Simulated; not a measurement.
`BC(=O)CO` and `BC(=O)N=C` differ in one atom or group.

PBE0-D4/def2-TZVP geometries, multiplicity 1. Each molecule was computed in one conformer, which needn't be the lowest.

| property | `BC(=O)CO` |
| --- | --- |
| HOMO energy (PBE/def2-TZVPP) / eV | -5.14 |
| LUMO energy (PBE/def2-TZVPP) / eV | -1.84 |
| HOMO–LUMO gap (ωB97M-V/def2-TZVPP) / eV | 10.00 |
| LUMO energy (PBE0/def2-TZVPP) / eV | -0.80 |
| HOMO–LUMO gap (B3LYP/def2-TZVPP) / eV | 5.34 |
| HOMO energy (B3LYP/def2-TZVPP) / eV | -6.42 |

Q: Give the same properties after the change, and the shifts. (An estimate is asked.)

A: the program gave:
```json
{"property": "HOMO energy (PBE/def2-TZVPP) / eV", "`BC(=O)N=C`": "-6.86", "shift": "-1.72"}
{"property": "LUMO energy (PBE/def2-TZVPP) / eV", "`BC(=O)N=C`": "-3.00", "shift": "-1.16"}
{"property": "HOMO–LUMO gap (ωB97M-V/def2-TZVPP) / eV", "`BC(=O)N=C`": "10.69", "shift": "0.69"}
{"property": "LUMO energy (PBE0/def2-TZVPP) / eV", "`BC(=O)N=C`": "-1.95", "shift": "-1.15"}
{"property": "HOMO–LUMO gap (B3LYP/def2-TZVPP) / eV", "`BC(=O)N=C`": "5.74", "shift": "0.40"}
{"property": "HOMO energy (B3LYP/def2-TZVPP) / eV", "`BC(=O)N=C`": "-7.94", "shift": "-1.52"}
```

With PBE0 the HOMO falls by 1.52 eV and the LUMO falls by 1.15 eV, so the gap widens by about 0.37 eV. PBE moves the HOMO by -1.72 eV and ωB97M-V by -1.44 eV. The zero-point energy changes by -31.4 kJ/mol with -3 modes.

B3LYP here is the variant with VWN-RPA as its local correlation; programs differ in this.

Positive LUMOs are unbound, so they and the gaps depend on the basis.

Wall-clock times of runs on species here (9 to 10 atoms): PBE0-D4/def2-TZVPP single point (2 runs), 2.6 to 3.9 s each; B97M-V/def2-TZVPP single point (2 runs), 8 to 15 s each; wB97M-V/def2-TZVPP single point (2 runs), 11 to 17 s each; PBE0-D4/def2-TZVP relaxation (2 runs), 45 s each; PBE0-D4/def2-TZVP vibrational analysis (2 runs), 1.9 to 3.2 min each. They ran on 2 threads of Arm Neoverse V1 or Arm Neoverse V2. The hosts were shared, so the times are rough. The program was a development build.
